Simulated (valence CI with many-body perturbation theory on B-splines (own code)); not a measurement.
Lr21+: electric-dipole lines

Calculated by relativistic CI+MBPT: four valence electrons over a frozen Dirac-Fock core [Xe] 4f14 5d10, radial functions for each j: 7 s, 7 p, 7 d, 7 f, 4 g, 2 h, with the one-electron correlation potential Σ1 (screened to all orders), the two-electron term Σ2, the three-electron term Σ3, Breit, model QED; selected single and double excitations, second order for the rest, scaled by the run's own slope (own B-spline code, finite nucleus).

No measured spectrum was set against this ion. As an estimate, terms of the open shell hold to a few per cent of their energy, and close levels can change places; configurations with another count of f electrons can be misplaced by thousands of cm⁻¹.

Lines 151 to 200 of 559 in falling wavelength, among levels below 47.483 eV, chosen from the strongest by gf and those to the six lowest levels. Wavelengths and rates use the calculated energies, so an error of 2000 cm⁻¹ moves a line at 657.2 Å by 1.3 % and its rate by three times that or more. Electric multipoles are in the length gauge, E1 and E2 with the static RPA response of the core. Weak lines are less certain than strong ones. Lines between different terms over intervals too small for the method are left out, as are lines whose strength nearly cancels. Where a level lies close to another of its J and parity, the split of strength between their lines is uncertain. The highest levels of a list are the least certain.

Levels are named by their leading jj configuration (3d3/2^4 stands for four electrons in 3d with j = 3/2), which in mixed levels can hold well under half, so a name can repeat and another be missing. Letters in brackets count levels of one name in rising energy.

```
λ vac (Å)                           Upper                       Lower   A (s⁻¹)  log gf  Branch %
    657.2            (5f7/2^3 6s) J=2 [a]          (5f7/2^2 6s^2) J=2  4.40e+06   -2.85      80.5
    656.5       (5f5/2^2 5f7/2^2) J=8 [a]  (5f5/2^2 5f7/2 6s) J=7 [b]  7.83e+05   -3.07      39.6
    655.2       (5f5/2^2 5f7/2^2) J=7 [c]  (5f5/2 5f7/2^2 6s) J=8 [b]  9.55e+05   -3.04       4.2
    653.8       (5f5/2^2 5f7/2^2) J=4 [c]  (5f5/2 5f7/2^2 6s) J=4 [c]  2.25e+06   -2.89      10.7
    650.7       (5f5/2^2 5f7/2^2) J=4 [e]  (5f5/2 5f7/2^2 6s) J=5 [c]  8.73e+05   -3.30       5.2
    649.2       (5f5/2^2 5f7/2^2) J=4 [f]  (5f5/2 5f7/2^2 6s) J=3 [d]  1.57e+06   -3.05       3.0
    647.1             (5f5/2 5f7/2^3) J=6  (5f5/2 5f7/2^2 6s) J=6 [d]  1.46e+06   -2.92      14.7
    646.3            (5f7/2^3 6s) J=5 [a]          (5f7/2^2 6s^2) J=4  5.64e+06   -2.41      83.2
    645.6       (5f5/2^2 5f7/2^2) J=3 [b]  (5f5/2^2 5f7/2 6s) J=3 [d]  2.39e+06   -2.98      15.2
    645.4      (5f5/2^2 5f7/2 6s) J=4 [d]      (5f5/2 5f7/2 6s^2) J=3  3.24e+05   -3.74       8.1
    645.3  (5f5/2 5f7/2 6s 6p1/2) J=2 [d]      (5f7/2 6s^2 6p1/2) J=3  2.14e+06   -3.18       0.1
    645.2       (5f5/2^2 5f7/2^2) J=5 [e]  (5f5/2 5f7/2^2 6s) J=5 [c]  2.50e+06   -2.77       6.8
    645.1       (5f5/2^2 5f7/2^2) J=4 [e]  (5f5/2 5f7/2^2 6s) J=3 [b]  1.34e+06   -3.12       8.0
    643.9       (5f5/2^2 5f7/2^2) J=8 [c]      (5f5/2 5f7/2^2 6s) J=9  6.19e+06   -2.18      23.5
    643.1             (5f5/2 5f7/2^3) J=6  (5f5/2 5f7/2^2 6s) J=5 [d]  2.34e+06   -2.72      23.6
    640.0         (5f5/2^3 5f7/2) J=4 [c]  (5f5/2^2 5f7/2 6s) J=5 [c]  2.62e+06   -2.84      15.0
    639.0      (5f5/2^2 5f7/2 6s) J=5 [d]      (5f5/2 5f7/2 6s^2) J=5  2.61e+05   -3.76       9.0
    638.1         (5f5/2^3 5f7/2) J=4 [b]  (5f5/2^2 5f7/2 6s) J=4 [b]  1.77e+06   -3.01      15.3
    638.0      (5f5/2 5f7/2^2 6s) J=4 [a]      (5f5/2 5f7/2 6s^2) J=3  9.83e+05   -3.27      70.2
    637.7       (5f5/2^2 5f7/2^2) J=6 [c]  (5f5/2 5f7/2^2 6s) J=6 [b]  1.07e+06   -3.07      13.9
    637.2      (5f5/2 5f7/2^2 6s) J=4 [a]      (5f5/2 5f7/2 6s^2) J=4  1.92e+05   -3.98      13.7
    636.3      (5f5/2^2 5f7/2 6s) J=4 [a]          (5f5/2^2 6s^2) J=4  2.83e+05   -3.81      33.8
    635.4      (5f5/2 5f7/2^2 6s) J=2 [b]      (5f5/2 5f7/2 6s^2) J=2  2.63e+06   -3.10      50.9
    634.4      (5f5/2^2 5f7/2 6s) J=1 [a]          (5f5/2^2 6s^2) J=2  1.90e+06   -3.46      60.9
    634.2       (5f5/2^2 5f7/2^2) J=5 [e]  (5f5/2 5f7/2^2 6s) J=6 [c]  1.43e+06   -3.02       3.9
    633.1       (5f5/2^2 5f7/2^2) J=5 [a]  (5f5/2^2 5f7/2 6s) J=6 [c]  8.94e+05   -3.23      13.3
    632.9             (5f5/2 5f7/2^3) J=5  (5f5/2 5f7/2^2 6s) J=5 [d]  1.46e+06   -3.02       9.8
    632.7       (5f5/2^2 5f7/2^2) J=4 [c]  (5f5/2 5f7/2^2 6s) J=3 [a]  2.45e+06   -2.88      11.6
    631.4       (5f5/2^2 5f7/2^2) J=4 [f]  (5f5/2 5f7/2^2 6s) J=3 [c]  1.29e+06   -3.16       2.5
    630.7         (5f5/2^3 5f7/2) J=4 [c]  (5f5/2^2 5f7/2 6s) J=3 [c]  8.72e+05   -3.33       5.0
    630.6       (5f5/2^2 5f7/2^2) J=5 [d]  (5f5/2 5f7/2^2 6s) J=4 [c]  8.03e+05   -3.28       4.3
    629.3       (5f5/2^2 5f7/2^2) J=5 [d]  (5f5/2 5f7/2^2 6s) J=5 [b]  1.10e+06   -3.14       6.0
    628.4      (5f5/2^2 5f7/2 6s) J=2 [b]          (5f5/2^2 6s^2) J=2  2.35e+06   -3.16      85.4
    626.1                (5f7/2^3 6s) J=7          (5f7/2^2 6s^2) J=6  5.79e+05   -3.29      56.8
    625.9             (5f5/2 5f7/2^3) J=4  (5f5/2 5f7/2^2 6s) J=4 [d]  1.14e+06   -3.22       9.1
    625.0            (5f7/2^3 6s) J=3 [a]          (5f7/2^2 6s^2) J=2  3.94e+06   -2.79      26.4
    624.3       (5f5/2^2 5f7/2^2) J=5 [e]  (5f5/2 5f7/2^2 6s) J=4 [c]  7.34e+05   -3.33       2.0
    624.1      (5f7/2^2 6s 6p1/2) J=5 [a]      (5f7/2 6s^2 6p1/2) J=4  1.32e+06   -3.07       0.0
    619.7      (5f5/2 5f7/2^2 6s) J=5 [a]      (5f5/2 5f7/2 6s^2) J=5  5.18e+05   -3.48      48.5
    619.7         (5f5/2^3 5f7/2) J=5 [b]  (5f5/2^2 5f7/2 6s) J=4 [a]  1.60e+06   -2.99      17.1
    618.2             (5f5/2 5f7/2^3) J=6  (5f5/2 5f7/2^2 6s) J=7 [c]  9.23e+05   -3.16       9.3
    617.3      (5f5/2 5f7/2^2 6s) J=3 [a]      (5f5/2 5f7/2 6s^2) J=3  4.10e+05   -3.79      13.2
    617.2      (5f5/2^2 5f7/2 6s) J=4 [d]      (5f5/2 5f7/2 6s^2) J=5  9.89e+05   -3.29      24.7
    617.1      (5f5/2^2 5f7/2 6s) J=5 [b]          (5f5/2^2 6s^2) J=4  1.40e+05   -4.05      17.5
    616.6      (5f5/2 5f7/2^2 6s) J=1 [a]          (5f5/2^2 6s^2) J=0  7.09e+05   -3.92      17.3
    615.8         (5f5/2^3 5f7/2) J=6 [b]  (5f5/2^2 5f7/2 6s) J=5 [c]  1.00e+06   -3.13       9.8
    614.8      (5f5/2 5f7/2^2 6s) J=2 [a]      (5f5/2 5f7/2 6s^2) J=3  8.83e+05   -3.60      21.0
    612.4      (5f5/2 5f7/2^2 6s) J=7 [c]      (5f5/2 5f7/2 6s^2) J=6  3.97e+06   -2.48      76.3
    612.4       (5f5/2^2 5f7/2^2) J=4 [c]  (5f5/2 5f7/2^2 6s) J=4 [a]  2.24e+06   -2.95      10.6
    611.9       (5f5/2^2 5f7/2^2) J=7 [b]  (5f5/2 5f7/2^2 6s) J=6 [a]  5.68e+05   -3.32      13.2
```

Task: How does gf follow from A for the line at 657.2 Å?

Result: gf = 1.4992 × (2J+1)_upper × A / σ², with σ = 152159 cm⁻¹ and 2J+1 = 5: gf = 0.00142.

The run behind this took 7.3 min on one thread of Intel Xeon at 2.3 GHz. The host was shared with other jobs, which can slow a run.
